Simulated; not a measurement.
`CN([SiH2]F)[SiH](O)O` + `C=C[SiH2]O` → `O[SiH2]/C=C\[SiH](O)O` + `CN[SiH2]F`  (formal exchange of groups at the Si–N bond)

Isolated molecules relaxed with PBE0-D4/def2-TZVP; ΔE leaves out vibrations. CBS: MP2 limit from def2 TZ/QZ plus the TZ coupled-cluster correction, frozen cores. DFT in def2-TZVPP. B3LYP here is the variant with VWN-RPA as its local correlation; programs differ in this. Each species was taken in one conformer, which may not be the lowest.

CCSD(T)/CBS gives +16.0 kcal/mol.

Task: Another level gave +16.5 kcal/mol. Which?
A. B3LYP/def2-TZVPP
B. MP2/def2-TZVPP
C. B2PLYP/def2-TZVPP
D. PBE/def2-TZVPP

Result: B. MP2/def2-TZVPP 16.5, B3LYP 14.2, B2PLYP 15.2, PBE 12.6 kcal/mol.

Largest T1 diagnostic among the species: 0.012.

In def2-TZVPP, CCSD(T) changes the Hartree–Fock value by −1.9 kcal/mol (the triples alone add −0.3 kcal/mol) and MP2 changes it by −1.6 kcal/mol. From PBE to PBE0 (25 % exact exchange), in def2-TZVPP and without D4, ΔE moves by +1.4 kcal/mol.

CCSD(T)/CBS has its own doubt, a few kJ/mol and more with outer-core shells, so smaller differences from it don't rank the levels.

Wall-clock times of runs on species here: PBE0-D4/def2-TZVP vibrational analysis (2 runs), 3.2 to 4 min each. They ran on 2 threads of AMD EPYC 7R13 (where recorded). Some shared hosts; development build.
